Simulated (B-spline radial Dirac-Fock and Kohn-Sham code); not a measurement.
Form factor and incoherent scattering function of Lr⁴⁷⁺

System: the Lr⁴⁷⁺ ion in the configuration [Kr] 4d10 4f10.

The computed values come from a radial finite-basis atomic code: Dirac-Fock orbitals of the configuration average with a finite nucleus. f₀ is the Fourier transform of the spherical electron density, S the Waller-Hartree incoherent function, and s = sin θ/λ. The electron scattering factor follows from the Mott-Bethe formula f_e = 0.023934 Å⁻¹·(Z − f₀)/s².

```
s (Å⁻¹)      f₀       S  f_e (Å)
      0  56.000   0.000        –
   0.05  55.949   0.036  450.448
    0.1  55.796   0.146  112.978
   0.15  55.543   0.326   50.482
    0.2  55.191   0.576   28.607
   0.25  54.743   0.893   18.480
    0.3  54.203   1.273   12.977
   0.35  53.575   1.713    9.657
    0.4  52.863   2.208    7.500
   0.45  52.073   2.754    6.019
    0.5  51.211   3.345    4.958
    0.6  49.294   4.642    3.571
    0.7  47.166   6.057    2.727
    0.8  44.881   7.548    2.173
    0.9  42.497   9.079    1.788
      1  40.066  10.618    1.506
    1.1  37.638  12.138    1.293
    1.2  35.258  13.623    1.126
    1.4  30.782  16.441    0.882
    1.6  26.849  19.034    0.712
    1.8  23.556  21.416    0.587
      2  20.900  23.621    0.491
    2.5  16.537  28.537    0.331
      3  14.096  32.703    0.236
    3.5  12.329  36.106    0.177
      4  10.732  38.811    0.138
      5   7.976  42.741    0.091
      6   6.186  45.512    0.064
```

f₀ starts at the number of electrons, 56, and has fallen to half at s ≈ 1.54 Å⁻¹. The sum of ⟨r²⟩ over the electrons is 2.773 bohr². For an ion f_e diverges as s goes to zero, because of the net charge.
